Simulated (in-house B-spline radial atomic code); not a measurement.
How numerical settings move a run on the moscovium ion Mc²⁺, [Rn] 5f14 6d10 7s2 7p1. Computed with an all-electron radial atomic-structure program (B-spline basis): Dirac-Kohn-Sham PBE0, spherical fractional occupations, Fermi nucleus of rms radius 6.10357 fm.

Command:
```bash
python run_scf.py task.json out
```
Settings of the sound reference run:
```
Z                115
electrons        113
configuration    [Rn] 5f14 6d10 7s2 7p1
hamiltonian      dirac
method           pbe0
spin_polarised   False
nucleus          fermi
rms_radius       6.103573
mass_number      290
atomic_mass      290.1962
speed_of_light   137.036
knot_spacing     0.22
spline_order     8
gauss_points     12
box_radius       22.22
max_iterations   70
damping          0.5
damped_steps     3
diis_vectors     10
tolerance        1e-08
start            Thomas-Fermi
```

Cost of the run: 1.8 s on 1 thread of Arm Neoverse V2 (shared host).

It converges in 10 iterations to -50972.892296 hartree, with 7p3/2 at -15.9859 eV. The other runs change the listed settings, some to values that make no sense; their results aren't properties of the atom or ion. Radii are in bohr (the nuclear one in fm), a minus after a letter asks for a j subshell, and «unchanged» means within 1e-8 hartree. The run stops when the residual is below 10 × tolerance × max(1, Z/10), or a noise floor if that is larger, and the energy moves by less than 1e-8 × √|E| hartree; so very loose and very tight tolerances often act alike.

```tsv
changed settings	outcome
damping = 0	converged in 9 iterations, energy unchanged, 7p3/2 level -1.1e-05 eV
electrons = 121, configuration = [Rn] 5f14 6d10 7s2 7p1 9s2 9p6, max_iterations = 75	converged in 13 iterations to -50972.1493 hartree, a different physical problem (warning: 7p3/2 has a positive eigenvalue: unbound, held by the box)
max_iterations = 5, start = bare nucleus	not converged after 5 iterations, last residual 7.4e-01, last energy +2.47e+01 hartree from the reference
method = hf, spin_polarised = True	stopped with error: spin polarisation is not served with the Dirac Hamiltonian
box_radius = 1.33	converged in 9 iterations, energy +1.43e+02 hartree from the reference, 7p3/2 level +6.9e+02 eV (the program warns: 7p3/2 has a positive eigenvalue: unbound, held by the box; 6p1/2 has a positive eigenvalue: unbound, held by the box)
knot_spacing = 0.15, max_iterations = 2, tolerance = 1e-10, start = bare nucleus	not converged after 2 iterations, last residual 1.1e+01, last energy +5.95e+03 hartree from the reference
box_radius = 11.11	converged in 10 iterations, energy +1.59e-06 hartree from the reference, 7p3/2 level +1.6e-04 eV (the program warns: 7p3/2 reaches the box edge; 7p1/2 reaches the box edge)
first_knot = 0.00261, max_iterations = 60, damped_steps = 8, diis_vectors = 20	converged in 12 iterations, energy +1.36e+01 hartree from the reference, 7p3/2 level -7.3e-04 eV
box_radius = 2.22	converged in 9 iterations, energy +1.03e+01 hartree from the reference, 7p3/2 level +1.0e+02 eV (the program warns: 7p3/2 has a positive eigenvalue: unbound, held by the box; 7s1/2 has a positive eigenvalue: unbound, held by the box)
box_radius = 4.44	converged in 10 iterations, energy +1.02e-01 hartree from the reference, 7p3/2 level +3.5e+00 eV (the program warns: 7p3/2 reaches the box edge; 6p3/2 reaches the box edge)
knot_spacing = 0.3, max_iterations = 12, diis_vectors = 20, start = bare nucleus	converged in 12 iterations, energy +6.64e-04 hartree from the reference, 7p3/2 level -1.4e-05 eV
box_radius = 6.67	converged in 10 iterations, energy +3.00e-03 hartree from the reference, 7p3/2 level +1.7e-01 eV (the program warns: 7p3/2 reaches the box edge; 6d3/2 reaches the box edge)
damping = 0.2	converged in 9 iterations, energy unchanged, 7p3/2 level -5.0e-07 eV
damping = 0.8	converged in 10 iterations, energy unchanged, 7p3/2 level -3.1e-06 eV
```

Problem. What happens with max_iterations = 2, diis_vectors = 1, start = bare nucleus?

Solution. Not converged after 2 iterations, last residual 1.7e+01, last energy +5.95e+03 hartree from the reference.

Problem. What happens with start = bare nucleus?

Solution. Converged in 12 iterations, energy unchanged, 7p3/2 level +1.2e-05 eV.

Problem. What happens with damping = 0.95?

Solution. Converged in 10 iterations, energy unchanged, 7p3/2 level -8.7e-06 eV.

Problem. What happens with box_radius = 3.33?

Solution. Converged in 10 iterations, energy +8.17e-01 hartree from the reference, 7p3/2 level +1.7e+01 eV (the program warns: 7p3/2 has a positive eigenvalue: unbound, held by the box; 6s1/2 reaches the box edge).
